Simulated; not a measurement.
The iridium ion Ir42+, configuration [Ar] 3d10 4s1 4p5 5p1 (not the ground configuration).

Calculated with a radial shooting solver on a logarithmic mesh with Libxc functionals: scalar-relativistic Kohn-Sham, PBE, spin-polarised, spherical densities, finite nucleus; open shells are filled with parallel spins first (spin-orbit coupling, left out, can overturn this in heavy ions); Fermi nuclear charge, rms radius 5.4032 fm.

Energy parts (hartree):
total: -16640.2717
kinetic: 18616.0497
electron-nucleus: -38469.9277
Hartree: 3479.6986
exchange-correlation: -266.0922

Orbitals (lengths in bohr, moments of r in powers of bohr; r(max) is where P^2 peaks):
| orbital | occ. | eigenvalue (hartree) | <r> | <r^2> | r(max) |
|---|---|---|---|---|---|
| 1s up | 1 | -2871.280 | 0.01744 | 0.0004196 | 0.01082 |
| 1s down | 1 | -2871.180 | 0.01744 | 0.0004196 | 0.01082 |
| 2s up | 1 | -563.5534 | 0.07355 | 0.006405 | 0.06228 |
| 2s down | 1 | -563.4944 | 0.07355 | 0.006405 | 0.06228 |
| 2p up | 3 | -499.5605 | 0.06616 | 0.005349 | 0.05135 |
| 2p down | 3 | -499.4849 | 0.06616 | 0.005349 | 0.05136 |
| 3s up | 1 | -185.8501 | 0.1880 | 0.04034 | 0.1745 |
| 3s down | 1 | -185.7629 | 0.1879 | 0.04031 | 0.1745 |
| 3p up | 3 | -167.0483 | 0.1880 | 0.04091 | 0.1730 |
| 3p down | 3 | -166.9530 | 0.1879 | 0.04087 | 0.1730 |
| 3d up | 5 | -146.9469 | 0.1695 | 0.03346 | 0.1404 |
| 3d down | 5 | -146.8579 | 0.1694 | 0.03342 | 0.1404 |
| 4s up | 1 | -86.89265 | 0.3779 | 0.1605 | 0.3721 |
| 4s down | 0 | -86.49618 | 0.3779 | 0.1605 | 0.3719 |
| 4p up | 3 | -79.85391 | 0.3888 | 0.1710 | 0.3832 |
| 4p down | 2 | -79.45966 | 0.3889 | 0.1710 | 0.3830 |
| 5p up | 1 | -46.83819 | 0.6647 | 0.4957 | 0.6881 |
| 5p down | 0 | -46.55120 | 0.6644 | 0.4953 | 0.6882 |

The highest occupied level is 5p up at -1274.5 eV. The configuration is held as typed, so some empty levels lie below it. The spin density at the nucleus is 8524 e/bohr^3 (1s 4, 2s 13, 3s 2, 4s 8504). Spin moment in Bohr magnetons: 3.

The run behind this needed 0.23 s of wall time on one thread (processor not recorded).
